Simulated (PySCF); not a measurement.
Bonds: Ga1-O2, Ga1-C11, Ga1-C18, Ga1-C25, O2-C3, O2-C4, C11-C12, C18-C19, C25-C26. C3 carries H5, H6, H7; C4 carries H8, H9, H10; C11 carries H13, H14; C12 carries H15, H16, H17; C18 carries H20, H21; C19 carries H22, H23, H24; C25 carries H27, H28; C26 carries H29, H30, H31.

Geometry: PBE0-D3(BJ)/def2-SVP; GIAO shifts from PySCF, gas phase, non-relativistic, averaged over equivalent atoms.

At PBE0/pcSseg-1 (pcSseg-2 on Ga) (321 basis functions):
```json
{"atoms": "Ga1", "δ (ppm)": "545.3"}
{"atoms": "O2", "δ (ppm)": "6.8"}
{"atoms": "C3/C4", "δ (ppm)": "60.7"}
{"atoms": "C12/C19/C26", "δ (ppm)": "12.2"}
{"atoms": "C11/C18/C25", "δ (ppm)": "2.7"}
{"atoms": "H5/H6/H7/H8/H9/H10", "δ (ppm)": "3.32"}
{"atoms": "H15/H16/H17/H22/H23/H24/H29/H30/H31", "δ (ppm)": "1.10"}
{"atoms": "H13/H14/H20/H21/H27/H28", "δ (ppm)": "0.24"}
```

References, each an isolated molecule treated in the same way: 71Ga (σref 1817.03) against [Ga(H2O)6]3+; H2O for 17O (σref 334.56); 13C (σref 184.41), 1H (σref 31.27) against TMS.

What do these become at PBE/pcSseg-1 (pcSseg-2 on Ga)?

Answers


```csv
atoms,δ at PBE/pcSseg-1 (pcSseg-2 on Ga),change
Ga1,559.2,+13.9
O2,22.0,+15.2
C3/C4,62.6,+1.9
C12/C19/C26,12.8,+0.6
C11/C18/C25,5.3,+2.6
H5/H6/H7/H8/H9/H10,3.40,+0.08
H15/H16/H17/H22/H23/H24/H29/H30/H31,1.15,+0.05
H13/H14/H20/H21/H27/H28,0.42,+0.18
```

Scale: 71Ga (1747.17 ppm) vs [Ga(H2O)6]3+; 17O (334.63 ppm) vs H2O; 13C (180.03 ppm) and 1H (31.20 ppm) vs TMS (reference shieldings calculated alike).

The largest change is at O2 (oxygen bonded to 2 C, Ga). Cost: 321 basis functions. The order of the carbon signals is the same at both levels.

Relativistic effects, spin–orbit coupling among them, are left out; they matter for Ga and for the light atoms bonded to it. Experimental scales use liquid or dissolved standards, which lie at an offset from isolated H2O (liquid H2O: subtract about 36 ppm).

Wall-clock times with 31 atoms in the input: PBE/pcSseg-1 Ga:pcSseg-2 NMR shielding, 58 s; PBE0/pcSseg-1 Ga:pcSseg-2 NMR shielding, 62 s. They ran on 2 threads of Intel Xeon 6975P-C. Each time covers all that its run computed. The hosts were shared with other jobs.
